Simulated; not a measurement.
Species: the cerium ion Ce4+. Configuration: [Kr] 4d10 5s2 5p5.5 6p0.5 (fractional occupations, a model configuration).

Method: Dirac Kohn-Sham, PBEsol, spin-unpolarised, spherical densities, finite nucleus; open shells fill j = l - 1/2 first; Fermi nuclear charge, rms radius 4.8771 fm; computed with a radial shooting solver on a logarithmic mesh with Libxc functionals.

Energy parts (eV):
total: -241039.35
kinetic: 258575.56
electron-nucleus: -584671.49
Hartree: 90635.62
exchange-correlation: -5579.04

Orbitals (lengths in bohr, moments of r in powers of bohr):
orbital  occ.  eigenvalue (eV)   <1/r>      <r^4>  small-component weight
1s1/2       2        -40260.29   63.32  1.778e-06                4.61e-02
2s1/2       2        -6484.687   14.93  0.0002927                1.00e-02
2p1/2       2        -6126.070   14.91  0.0001841                1.00e-02
2p3/2       4        -5679.858   13.51  0.0002295                9.44e-03
3s1/2       2        -1435.116   5.385    0.01194                3.06e-03
3p1/2       2        -1283.144   5.299    0.01111                3.00e-03
3p3/2       4        -1195.486   4.949    0.01313                2.84e-03
3d3/2       4        -929.3914   4.815    0.01005                2.72e-03
3d5/2       6        -910.5680   4.726    0.01059                2.67e-03
4s1/2       2        -328.1635   2.242     0.3011                9.54e-04
4p1/2       2        -271.5744   2.141     0.3511                8.89e-04
4p3/2       4        -252.4849   2.026     0.4116                8.35e-04
4d3/2       4        -159.3414   1.815     0.6169                6.94e-04
4d5/2       6        -155.9594   1.787     0.6483                6.80e-04
5s1/2       2         -81.4828  0.9215      7.881                2.36e-04
5p1/2       2         -64.7859  0.8354      11.51                2.00e-04
5p3/2     3.5         -61.4479  0.7980      13.37                1.87e-04
5d3/2       0         -37.5567  0.6262      35.40                1.22e-04
5d5/2       0         -37.1170  0.6189      36.90                1.20e-04
6s1/2       0         -30.6389  0.4256      150.2                6.83e-05
6p1/2     0.5         -25.6300  0.3802      233.8                5.67e-05
6p3/2       0         -24.8393  0.3678      262.0                5.40e-05

The highest occupied level is 6p1/2 at -25.630 eV. The configuration is held as typed, so some empty levels lie below it. The density falls to 0.001 e/bohr^3 at r = 3.89 bohr.

Timing: the calculation behind this took 0.19 s of wall time on one thread (processor not recorded).
